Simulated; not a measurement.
Rg, 111 electrons, occupied as [Rn] 5f14 6d10 7s1 (a chosen configuration; the ground configuration is not known).

All-electron calculation, non-relativistic Kohn-Sham, LDA (Slater exchange, Perdew-Wang correlation), spin-polarised, spherical densities, point nucleus; open shells are filled with parallel spins first (spin-orbit coupling, left out, can overturn this in heavy ions); relativity is left out, which matters for an element this heavy. Program: a radial shooting solver on a logarithmic mesh with Libxc functionals.

Energy parts (eV):
part                       energy
total                 -1090334.26
kinetic                1090088.96
electron-nucleus      -2585555.25
Hartree                 420903.39
exchange-correlation    -15771.35

Orbitals (lengths in bohr, moments of r in powers of bohr; r(max) is where P^2 peaks; r(90%) holds 90 % of the orbital's charge):
| orbital | occ. | eigenvalue (eV) | <r^2> | r(max) | r(90%) | <1/r> |
|---|---|---|---|---|---|---|
| 1s up | 1 | -148275.0 | 0.0002474 | 0.009044 | 0.0242 | 110.4 |
| 1s down | 1 | -148275.0 | 0.0002474 | 0.009044 | 0.0242 | 110.4 |
| 2s up | 1 | -26720.50 | 0.003746 | 0.04869 | 0.0865 | 26.39 |
| 2s down | 1 | -26720.50 | 0.003746 | 0.04869 | 0.0865 | 26.39 |
| 2p up | 3 | -26016.93 | 0.002736 | 0.03758 | 0.0766 | 26.45 |
| 2p down | 3 | -26016.92 | 0.002736 | 0.03758 | 0.0766 | 26.45 |
| 3s up | 1 | -7171.579 | 0.02194 | 0.1301 | 0.202 | 10.56 |
| 3s down | 1 | -7171.576 | 0.02194 | 0.1301 | 0.202 | 10.56 |
| 3p up | 3 | -6811.586 | 0.01983 | 0.1214 | 0.194 | 10.54 |
| 3p down | 3 | -6811.583 | 0.01983 | 0.1214 | 0.194 | 10.54 |
| 3d up | 5 | -6136.310 | 0.01475 | 0.09384 | 0.173 | 10.52 |
| 3d down | 5 | -6136.309 | 0.01475 | 0.09384 | 0.173 | 10.52 |
| 4s up | 1 | -2005.803 | 0.09255 | 0.2771 | 0.407 | 4.962 |
| 4s down | 1 | -2005.799 | 0.09255 | 0.2771 | 0.407 | 4.962 |
| 4p up | 3 | -1828.553 | 0.09117 | 0.2725 | 0.407 | 4.899 |
| 4p down | 3 | -1828.550 | 0.09117 | 0.2725 | 0.407 | 4.899 |
| 4d up | 5 | -1494.588 | 0.08658 | 0.2582 | 0.403 | 4.777 |
| 4d down | 5 | -1494.584 | 0.08658 | 0.2582 | 0.403 | 4.777 |
| 4f up | 7 | -1023.627 | 0.07380 | 0.2115 | 0.384 | 4.600 |
| 4f down | 7 | -1023.624 | 0.07380 | 0.2115 | 0.384 | 4.600 |
| 5s up | 1 | -479.9157 | 0.3525 | 0.5427 | 0.788 | 2.448 |
| 5s down | 1 | -479.9092 | 0.3525 | 0.5427 | 0.788 | 2.448 |
| 5p up | 3 | -402.6749 | 0.3711 | 0.5510 | 0.813 | 2.366 |
| 5p down | 3 | -402.6680 | 0.3711 | 0.5510 | 0.813 | 2.366 |
| 5d up | 5 | -262.2264 | 0.4183 | 0.5689 | 0.874 | 2.190 |
| 5d down | 5 | -262.2184 | 0.4183 | 0.5689 | 0.874 | 2.190 |
| 5f up | 7 | -83.1652 | 0.5659 | 0.6079 | 1.05 | 1.849 |
| 5f down | 7 | -83.1557 | 0.5659 | 0.6079 | 1.05 | 1.849 |
| 6s up | 1 | -71.8040 | 1.579 | 1.100 | 1.68 | 1.098 |
| 6s down | 1 | -71.7916 | 1.578 | 1.100 | 1.68 | 1.098 |
| 6p up | 3 | -46.7464 | 1.895 | 1.171 | 1.86 | 0.9990 |
| 6p down | 3 | -46.7211 | 1.891 | 1.171 | 1.86 | 0.9996 |
| 6d up | 5 | -8.8619 | 3.761 | 1.420 | 2.74 | 0.7278 |
| 6d down | 5 | -8.7084 | 3.682 | 1.417 | 2.71 | 0.7331 |
| 7s up | 1 | -4.2503 | 14.79 | 2.959 | 5.37 | 0.3445 |
| 7s down | 0 | -3.7083 | 15.18 | 2.938 | 5.47 | 0.3434 |

The highest occupied level is 7s up at -4.250 eV. Virial ratio -V/T = 2.00023.

Cost: the run behind this took 0.56 s of wall time on one thread (processor not recorded).
